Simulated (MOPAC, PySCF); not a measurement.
[Ta(F)4(CH3)], neutral singlet in the gas phase. 

Cartesian coordinates (Å):
```xyz
9

Ta     0.0414     0.0089    -0.0115
F     -1.4728     0.7006    -0.8852
F     -0.0660    -1.5368    -1.1125
F      0.0913     1.5702     1.0711
F      0.2649    -1.0705     1.5094
C      1.8857     0.5561    -0.9397
H      1.6329     1.1028    -1.8759
H      2.4735    -0.3440    -1.2118
H      2.4851     1.2259    -0.2916
```
Charge 0, multiplicity 1.

All levels are single points at this geometry (PBE-D3(BJ)/def2-SVP); Pople sets use spherical d functions. Orbital energies aren't observables, and empty levels follow the basis.

```tsv
level	HOMO (eV)	LUMO (eV)	gap (eV)	dipole (D)	vertical IE, Delta-SCF (eV)
B3LYP-D3(BJ)/def2-TZVP in PySCF	-9.53	-2.83	6.70	1.94	–
PBE-D3(BJ)/def2-TZVP in PySCF	-8.29	-3.39	4.90	1.79	–
TPSSh-D3(BJ)/def2-TZVP in PySCF	-8.93	-2.98	5.95	1.80	–
B3LYP/6-311+G** (LANL2DZ on Ta) in PySCF	-9.95	-3.55	6.40	2.32	–
B3LYP/6-31G* (LANL2DZ on Ta) in PySCF	-9.49	-2.93	6.56	1.88	12.02
B3LYP/LANL2DZ in PySCF	-10.01	-3.64	6.37	2.46	–
BP86/6-31G* (LANL2DZ on Ta) in PySCF	-8.31	-3.53	4.78	1.72	–
M06-2X/6-31G* (LANL2DZ on Ta) in PySCF	-11.21	-1.83	9.38	2.10	–
PBE/6-31G* (LANL2DZ on Ta) in PySCF	-8.21	-3.41	4.80	1.72	11.56
SVWN5/6-31G* (LANL2DZ on Ta) in PySCF	-8.35	-3.62	4.74	1.85	11.81
HF/6-31G* (LANL2DZ on Ta) in PySCF	-13.35	0.82	14.17	2.17	11.76
PM6 in MOPAC	-10.63	-1.31	9.33	4.33	–
PM7 in MOPAC	-10.62	-1.30	9.32	5.61	–
```
